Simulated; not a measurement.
All-electron atom: At82+ in [He] 2s1 (the NIST ground configuration).

Method: Dirac Kohn-Sham, PBE, spin-unpolarised, spherical densities, point nucleus; computed with a radial shooting solver on a logarithmic mesh with Libxc functionals.

Energy parts (eV):
| part | energy |
|---|---|
| total | -245847.82 |
| kinetic | 314937.68 |
| electron-nucleus | -563611.48 |
| Hartree | 4807.15 |
| exchange-correlation | -1981.17 |

Orbitals (lengths in bohr, moments of r in powers of bohr):
orbital  occ.  eigenvalue (eV)      <r^2>  <1/r>
1s1/2       2        -107271.1  0.0003216  107.8
2s1/2       1        -27028.32   0.004440  28.09
2p1/2       0        -26794.45   0.003037  27.93
2p3/2       0        -23867.27   0.004039  21.87
3s1/2       0        -11563.53    0.02364  11.69

The highest occupied level is 2s1/2 at -27028 eV. The density falls to 0.001 e/bohr^3 at r = 0.24 bohr.

Time and hardware: the calculation behind this took 0.04 s of wall time on one thread (processor not recorded).
